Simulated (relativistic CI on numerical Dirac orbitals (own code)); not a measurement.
## Electric-dipole transitions in At V

Method of calculation: Dirac-Coulomb-Breit CI, KLI orbitals optimised for each configuration, a model potential for QED, valence Slater integrals scaled by 0.85, P86 correlation estimate, and configurations built on the next ion tied to the tabulated ionisation energy (semi-empirical) (own radial code, finite nucleus).

CI space (outside the closed core [Xe] 4f14 5d10): 6s²6p, 6s²6d, 6s²7s, 6s²7p, 6s²7d, 6s²8s, 6s²6f, 6s²7f, 6s6p², 6p³, 6s6p6d, 6s²5f, 6s²6g, 6s6p6f, 6p6d², 6s6p6g, 6p5f², 6s²8p, 6s6p7s, 6s²5g, 6s6p5f, 6p²6d, 6s6p7p, 6s6d². Levels of other configurations are missing.

| λ vac (Å) | Lower | Upper | A (s⁻¹) | gf | Branching (%) |
| --- | --- | --- | --- | --- | --- |
| 375.73 | 6s²6p ²P°1/2 [1] | 6s²7d ²D3/2 [28] | 3.36e+09 | 2.84e-01 | 60.4 |
| 430.74 | 6s²6p ²P°3/2 [2] | 6s²7d ²D5/2 [29] | 2.42e+09 | 4.04e-01 | 62.5 |
| 578.64 | 6s²6p ²P°1/2 [1] | 6s²7s ²S1/2 [10] | 2.94e+09 | 2.96e-01 | 46.0 |
| 610.10 | 6s²6p ²P°1/2 [1] | 6s²6d ²D3/2 [9] | 1.95e+10 | 4.36e+00 | 99.7 |
| 650.52 | 6s²6d ²D3/2 [9] | 6s²7f ²F°5/2 [77] | 3.19e+09 | 1.22e+00 | 38.0 |
| 677.02 | 6s²6d ²D5/2 [11] | 6s²7f ²F°7/2 [79] | 1.61e+10 | 8.87e+00 | 93.9 |
| 696.31 | 6s²6d ²D5/2 [11] | 6s²7f ²F°7/2 [74] | 8.35e+09 | 4.86e+00 | 79.1 |
| 716.39 | 6s²6d ²D5/2 [8] | 6s²8p ²P°3/2 [53] | 3.70e+09 | 1.14e+00 | 73.8 |
| 726.77 | 6s²6p ²P°3/2 [2] | 6s²6d ²D5/2 [11] | 1.34e+10 | 6.36e+00 | 100.0 |
| 729.12 | 6s²6p ²P°3/2 [2] | 6s²7s ²S1/2 [10] | 3.45e+09 | 5.50e-01 | 54.0 |
| 906.28 | 6s²6d ²D3/2 [9] | 6s²6f ²F°5/2 [34] | 1.90e+09 | 1.41e+00 | 66.8 |
| 964.65 | 6s²5f ²F°7/2 [14] | 6s²5g ²G9/2 [56] | 2.89e+09 | 4.04e+00 | 94.7 |
| 965.80 | 6s²5f ²F°5/2 [15] | 6s²5g ²G7/2 [55] | 3.02e+09 | 3.37e+00 | 91.0 |
| 982.02 | 6s²6d ²D5/2 [11] | 6s²6f ²F°7/2 [36] | 1.86e+09 | 2.15e+00 | 66.3 |
| 1724.8 | 6s²7p ²P°1/2 [16] | 6s²7d ²D3/2 [28] | 1.40e+09 | 2.51e+00 | 25.2 |
| 1881.8 | 6s²7d ²D5/2 [29] | 6s²7f ²F°7/2 [79] | 3.90e+08 | 1.66e+00 | 2.3 |
| 1911.3 | 6s²6f ²F°7/2 [36] | 6s²6g ²G9/2 [85] | 3.74e+08 | 2.05e+00 | 79.4 |
| 1942.3 | 6s²7d ²D3/2 [28] | 6s²7f ²F°5/2 [77] | 4.14e+08 | 1.40e+00 | 4.9 |
| 1952.8 | 6s²7p ²P°3/2 [17] | 6s²8s ²S1/2 [31] | 1.22e+09 | 1.40e+00 | 16.5 |
| 2038.8 | 6s²7d ²D5/2 [29] | 6s²7f ²F°7/2 [74] | 3.04e+08 | 1.52e+00 | 2.9 |
| 2044.8 | 6s²7p ²P°3/2 [17] | 6s²7d ²D5/2 [29] | 1.29e+09 | 4.84e+00 | 33.2 |
| 2169.0 | 6s²7s ²S1/2 [10] | 6s²7p ²P°3/2 [17] | 6.79e+08 | 1.92e+00 | 36.4 |
| 4346.3 | 6s²7d ²D5/2 [29] | 6s²8p ²P°3/2 [52] | 1.73e+08 | 1.95e+00 | 4.1 |
| 4795.6 | 6s²6f ²F°5/2 [34] | 6s²5g ²G7/2 [55] | 1.21e+08 | 3.34e+00 | 3.7 |
| 4829.7 | 6s²8s ²S1/2 [31] | 6s²8p ²P°3/2 [52] | 1.33e+08 | 1.86e+00 | 3.2 |
| 4996.0 | 6s²6f ²F°7/2 [36] | 6s²5g ²G9/2 [56] | 1.53e+08 | 5.71e+00 | 5.0 |
| 5039.4 | 6s²7d ²D3/2 [28] | 6s²8p ²P°1/2 [45] | 1.88e+08 | 1.43e+00 | 5.2 |
| 9491.6 | 6s²7f ²F°7/2 [74] | 6s²6g ²G9/2 [85] | 3.53e+07 | 4.76e+00 | 7.5 |
| 10120.6 | 6s²7f ²F°5/2 [77] | 6s²6g ²G7/2 [86] | 4.03e+07 | 4.95e+00 | 6.0 |
| 13763.1 | 6s²7d ²D5/2 [29] | 6s²6f ²F°7/2 [36] | 7.76e+06 | 1.76e+00 | 0.3 |

Terms are leading LS components. Brackets give the number of a level in order of energy, since labels repeat. The list gives strong lines, with weight on those to low levels, without configurations that were not tied to measured data, without lines whose two gauges differ by over a factor of 2.5, among the lowest 135 of 313 levels, so that lines to higher ones, which can be the strongest, are missing. Levels whose partners in the same complex of configurations lie outside the list can be far off, and so can their lines. Rates are taken at the computed energies, electric ones in the length gauge.

Configurations that consist of the next ion and one excited electron were tied to the tabulated ionisation energy; Rydberg ones are usually within 1,000 to 3,000 cm⁻¹ and the lowest ones within about 6,000 (9,000 in d shells), while levels on excited terms of the next ion carry the error of that term, and the other configurations can be misplaced by 10,000 cm⁻¹ or more. Rates follow the energies as ν³ (E1, M1) or ν⁵ (E2), so rates, branching and lifetimes can be off by large factors. Levels and lines within the n = 5 or 6 shells can be off by up to 10 % or somewhat more, and those that change n by about 2 %, since core polarisation is missing. Levels that differ in their count of f electrons can be misplaced by several ten thousand cm⁻¹, since the correlation energy of f electrons is missing or only estimated; rates across such gaps can be off by orders of magnitude.

LS names give the leading component of a level, which can be under half, so a name can repeat, a term be missing and a line seem to break the LS rules.

Timing: the run behind this needed 6 s of wall time on one thread (processor not recorded).
